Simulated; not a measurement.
Ideal-gas functions of CH$_{5}$InO$_{2}$, SMILES `O[CH2][InH][OH]` at 298.15 K and 1 bar, from a frequency run at PBE0-D4/def2-TZVP.

Molar mass 163.87 g/mol, point group C1 (symmetry number 1), electronic degeneracy 1, moments of inertia 76.876, 165.902, 237.792 u Å². Harmonic wavenumbers (cm⁻¹, unscaled): 64, 153, 266, 281, 394, 471, 503, 544, 570, 683, 716, 1081, 1187, 1234, 1426, 1490, 1847, 3000, 3089, 3698, 3933.

Use S(trans) = R[1.5 ln M + 2.5 ln T − 1.1517]; rotational temperatures θ = 24.2544 K / I; S(rot) = R[ln(√π/σ · √(T³/θAθBθC)) + 1.5]; for each mode x = 1.438777 ν̃/T, S = R[x/(eˣ − 1) − ln(1 − e⁻ˣ)] and H = RT x/(eˣ − 1); 1 cm⁻¹ = 0.0119627 kJ/mol; R = 8.31446 J/(mol·K).

Q: By hand: the entropy, in J/(mol·K).

A: Translation 172.4. Rotation: θ = 0.3155, 0.1462, 0.102 K, giving 110.6. Vibration, mode by mode: 18.12, 11.02, 6.79, 6.39, 4.12, 3.07, 2.72, 2.33, 2.11, 1.37, 1.20, 0.28, 0.18, 0.15, 0.07, 0.05, 0.01, 0.00, 0.00, 0.00, 0.00, in all 60.0. Electronic 0.0. Sum 343.0 J/(mol·K).

Q: By hand: H − E and G − E in kJ/mol, counted from the electronic energy.

A: Zero-point energy ½ × 26630 × 0.0119627 = 159.3; thermal vibration 10.0; translation, rotation and pV give 4 RT = 9.9. H − E = 179.2 kJ/mol, and G − E = 179.2 − 298.15 × 343.0/1000 = 76.9 kJ/mol.

Vibration gives 17 % of the entropy, 18.1 J/(mol·K) of it from the mode under 150 cm⁻¹: soft modes count most, and the harmonic formula is weakest for them. The sum counts one conformer and one mirror image; others add a mixing term.

Wall-clock times of runs on this molecule (9 atoms): PBE0-D4/def2-TZVP relaxation, 39 s; PBE0-D4/def2-TZVP vibrational analysis, 99 s. They ran on 4 threads of Arm Neoverse V1. The hosts were shared, so the times are rough. The program was a development build.
